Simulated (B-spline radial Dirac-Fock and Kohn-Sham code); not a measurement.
Scattering functions of Rn¹¹⁺

System: the Rn¹¹⁺ ion, configuration [Xe] 4f14 5d7.

Input of the calculation (task.json; shells as n, l, electrons):

```json
{"items": [{
  "Z": 86,
  "q": 11,
  "cfg": [[1, 0, 2], [2, 0, 2], [2, 1, 6], [3, 0, 2], [3, 1, 6], [3, 2, 10], [4, 0, 2], [4, 1, 6], [4, 2, 10], [4, 3, 14], [5, 0, 2], [5, 1, 6], [5, 2, 7]],
  "A": 222,
  "rrms": 5.6915,
  "do": ["scatter"],
  "s": [0.0, 0.05, 0.1, 0.15, 0.2, 0.25, 0.3, 0.35, 0.4, 0.45, 0.5, 0.6, 0.7, 0.8, 0.9, 1.0, 1.1, 1.2, 1.4, 1.6, 1.8, 2.0, 2.5, 3.0, 3.5, 4.0, 5.0, 6.0],
  "pz": [0, 0.1, 0.2, 0.3, 0.4, 0.5, 0.6, 0.8, 1.0, 1.2, 1.4, 1.6, 1.8, 2.0, 2.5, 3.0, 4.0, 5.0, 7.0, 10.0, 15.0, 20.0, 30.0, 40.0, 60.0, 100.0],
  "hv_scatter": [1000, 17479.3, 20000, 50000, 100000, 200000, 500000, 1000000]
}]}
```

Launch: `python xray_run.py task.json out`

Calculated with an atomic code on a B-spline grid, using Dirac-Fock densities. f₀ is the Fourier transform of the spherical electron density, S the Waller-Hartree incoherent function, and s = sin θ/λ.

| s (Å⁻¹) | f₀ | S |
| --- | --- | --- |
| 0 | 75.000 | 0.000 |
| 0.05 | 74.632 | 0.323 |
| 0.1 | 73.552 | 1.247 |
| 0.15 | 71.831 | 2.653 |
| 0.2 | 69.576 | 4.386 |
| 0.25 | 66.916 | 6.293 |
| 0.3 | 63.990 | 8.258 |
| 0.35 | 60.928 | 10.209 |
| 0.4 | 57.847 | 12.117 |
| 0.45 | 54.836 | 13.976 |
| 0.5 | 51.961 | 15.790 |
| 0.6 | 46.757 | 19.293 |
| 0.7 | 42.320 | 22.590 |
| 0.8 | 38.548 | 25.609 |
| 0.9 | 35.282 | 28.307 |
| 1 | 32.388 | 30.700 |
| 1.1 | 29.778 | 32.845 |
| 1.2 | 27.409 | 34.805 |
| 1.4 | 23.353 | 38.354 |
| 1.6 | 20.191 | 41.560 |
| 1.8 | 17.843 | 44.499 |
| 2 | 16.136 | 47.198 |
| 2.5 | 13.383 | 52.855 |
| 3 | 11.272 | 56.961 |
| 3.5 | 9.314 | 59.913 |
| 4 | 7.674 | 62.153 |
| 5 | 5.646 | 65.420 |
| 6 | 4.702 | 67.686 |

f₀ starts at the number of electrons, 75, and has fallen to half at s ≈ 0.83 Å⁻¹. The sum of ⟨r²⟩ over the electrons is 20.09 bohr².
